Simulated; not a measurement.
## Correcting a cheap level on molecular compounds of S

The atomisation energy (no zero-point term) in kJ/mol of 8 molecular compounds of S: x at B2PLYP/def2-TZVPP, y at CCSD(T)/CBS estimate. Shapes, held fixed at every level: PBE0-D4/def2-TZVP. Flexible molecules stand in one conformer, not always the lowest. Programs: an electronic-structure code.

```
                                 molecule  x (kJ/mol)  y (kJ/mol)
C2H3F3S (methyl(trifluoromethyl) sulfide)        3333        3379
              C2H6S2 (dimethyl disulfide)        3436           ?
                              Si(OH)3(SH)        3449        3527
   C2H3Cl3SSi (SMILES C=CS[Si](Cl)(Cl)Cl)        3665        3740
                   C3H8S (2-propanethiol)        4412        4462
               C2H7BO2S (SMILES CCSB(O)O)        5205        5259
           C3H10SSi (SMILES CC(C)S[SiH3])        5329        5400
                  C5H8S (SMILES C=CCSC=C)        5640        5686
```

Question: Fit y = c + s·x to the known rows and predict y for C2H6S2.

Answer: 
1. Means of the 7 rows: x = 4433.29, y = 4493.3.
2. Σ(Δx)² = 5624169, Σ(Δx·Δy) = 5598873, so the slope is 5598873/5624169 = 0.9955.
3. Intercept: 4493.3 − (0.9955) × 4433.29 = 80.0. The largest residual of the fit is 19.
4. C2H6S2: 80.0 + 0.9955 × 3436 = 3501 kJ/mol.

CCSD(T)/CBS estimate gives 3484 kJ/mol, so the prediction is off by +17 kJ/mol, within the largest residual. Uncorrected, B2PLYP/def2-TZVPP misses it by -48 kJ/mol, and the other rows by 60 on average. The line overshoots: the miss goes from -48 to +17. Left out in turn, the other rows are missed by 16 kJ/mol on average, so much of the error is systematic among these molecules. The CBS estimate extrapolates MP2 from def2-TZVPP and def2-QZVPP and adds CCSD(T) − MP2 in the triple-zeta set, cores frozen.

Cost: 8 of the runs behind this (inputs of 9 to 15 atoms) needed 2.6 to 16 s of wall time each (median 5.5 s), on 2 to 4 threads of AMD EPYC 7B13 or AMD EPYC 7R13 (where recorded), plus one NVIDIA H100 GPU for 4 of the runs. Some hosts and some GPUs were shared with other jobs. The program was a development build.
